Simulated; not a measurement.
Results of a calculation; reference values are marked as such.
Q: Coulomb parameter of the 5d shell of the tungsten ion W2+ in the model configuration [Xe] 4f14 5d2.5 6p1.5, as a second difference U = [E(n + 1) + E(n - 1) - 2 E(n)] / (1)^2 with all orbitals relaxed. "Bare": the charge of the atom changes with n. "Screened": the 6p shell takes up the change at fixed total charge, which measures U(5d,5d) + U(6p,6p) - 2 U(5d,6p). Level of theory: Dirac Kohn-Sham, PBE, spin-unpolarised, spherical densities, finite nucleus; open shells are shared between the two j in proportion to 2j + 1; Fermi nuclear charge, rms radius 5.3658 fm (a radial shooting solver on a logarithmic mesh with Libxc functionals). Estimate both.

A: U(bare) = 10.995 eV, U(screened by 6p) = 1.779 eV.

Cost: 5 timed runs behind this needed 0.24 to 0.25 s of wall time each (median 0.25 s), on one thread of Arm Neoverse N1. The hosts were shared with other jobs, which can slow a run.
